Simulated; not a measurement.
The numbers below are computed, except where a source is named.
All-electron atom: Br2+ in [Ar] 3d10 4s2 4p3 (the NIST ground configuration).

Level of theory: Dirac Kohn-Sham, LDA (Slater exchange, VWN5 correlation), spin-unpolarised, spherical densities, point nucleus; open shells are shared between the two j in proportion to 2j + 1 (a radial shooting solver on a logarithmic mesh with Libxc functionals).

Energy parts (eV):
total: -70803.948
kinetic: 72581.321
electron-nucleus: -170332.604
Hartree: 29345.778
exchange-correlation: -2398.443

Orbitals (lengths in bohr, moments of r in powers of bohr):
orbital  occ.  eigenvalue (eV)       <r^4>
1s1/2       2        -13315.89  0.00001567
2s1/2       2        -1754.045    0.003116
2p1/2       2        -1583.485    0.002140
2p3/2       4        -1536.070    0.002314
3s1/2       2        -261.2443      0.1962
3p1/2       2        -201.9130      0.2254
3p3/2       4        -195.0624      0.2426
3d3/2       4         -91.7072      0.3949
3d5/2       6         -90.6167      0.4057
4s1/2       2         -42.0648       12.65
4p1/2       1         -28.8790       23.56
4p3/2       2         -28.2135       25.13
5s1/2       0         -11.9672       416.1
4d3/2       0         -11.6120       158.9
4d5/2       0         -11.5651       161.3
5p1/2       0          -8.7910       860.8
5p3/2       0          -8.6634       904.6
4f5/2       0          -3.9817        4651
4f7/2       0          -3.9816        4652

The highest occupied level is 4p3/2 at -28.214 eV. For comparison, the ionisation energy in NIST's Atomic Spectra Database is 34.87 eV (measured). In exact Kohn-Sham theory the highest level is minus the ionisation energy, but local and semilocal functionals leave it too shallow, through self-interaction and a potential that decays too fast; potentials with the right tail come closer.

Beside tabulated values, note that spin-unpolarised runs miss the spin-polarisation part of the exchange energy of open shells.

The run behind this took 0.1 s of wall time on one thread (processor not recorded).
